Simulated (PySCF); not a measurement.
In(H)3(HOMe) (CH₇InO), SMILES CO.[InH3] (of its parts, which are bonded in the computed structure), neutral, multiplicity 1.

Geometry: PBE0-D3(BJ)/def2-SVP. The def2 effective core potentials stand for the cores of In; spin–orbit coupling is left out.

All values below come from PySCF 2.14.0 with TDA-LC-ωPBE/def2-SVPD.

Vertical excitations. Gas-phase values at a fixed geometry.

| state | energy (eV) | λ (nm) | f | main pairs |
|---|---|---|---|---|
| S1 | 6.25 | 198 | 0.004 | HOMO→LUMO 66 %, HOMO→LUMO+1 18 % |
| S2 | 6.35 | 195 | 0.010 | HOMO−1→LUMO 68 %, HOMO−1→LUMO+1 18 % |
| S3 | 7.61 | 163 | 0.215 | HOMO→LUMO+1 56 %, HOMO→LUMO 13 %, HOMO−1→LUMO+1 9 % |
| S4 | 7.70 | 161 | 0.268 | HOMO−1→LUMO+1 56 %, HOMO−1→LUMO 13 %, HOMO→LUMO+1 9 % |
| S5 | 7.94 | 156 | 0.043 | HOMO→LUMO+4 26 %, HOMO−1→LUMO+5 20 %, HOMO→LUMO+2 12 %, HOMO→LUMO+5 10 % |
| S6 | 8.03 | 154 | 0.043 | HOMO−2→LUMO 63 % |
| S7 | 8.58 | 145 | 0.032 | HOMO−1→LUMO+2 31 %, HOMO→LUMO+2 20 %, HOMO→LUMO+4 10 %, HOMO−1→LUMO+5 9 % |
| S8 | 8.65 | 143 | 0.077 | HOMO→LUMO+2 35 %, HOMO−1→LUMO+2 24 %, HOMO−1→LUMO+4 10 %, HOMO→LUMO+4 6 % |
| S9 | 8.84 | 140 | 0.446 | HOMO→LUMO+5 71 % |
| S10 | 8.92 | 139 | 0.238 | HOMO−1→LUMO+4 36 %, HOMO−1→LUMO+5 35 %, HOMO−1→LUMO+2 9 %, HOMO→LUMO+5 6 % |
| T1 | 5.69 | 218 | 0 | HOMO→LUMO 61 %, HOMO→LUMO+1 16 % |
| T2 | 5.75 | 215 | 0 | HOMO−1→LUMO 63 %, HOMO−1→LUMO+1 15 % |
| T3 | 6.65 | 186 | 0 | HOMO→LUMO+1 22 %, HOMO→LUMO+2 17 %, HOMO→LUMO+12 12 %, HOMO→LUMO+7 11 % |
| T4 | 6.74 | 184 | 0 | HOMO−1→LUMO+1 23 %, HOMO−1→LUMO+2 20 %, HOMO−1→LUMO+12 11 %, HOMO−1→LUMO+8 8 % |
Triplets are in the Tamm–Dancoff approximation.
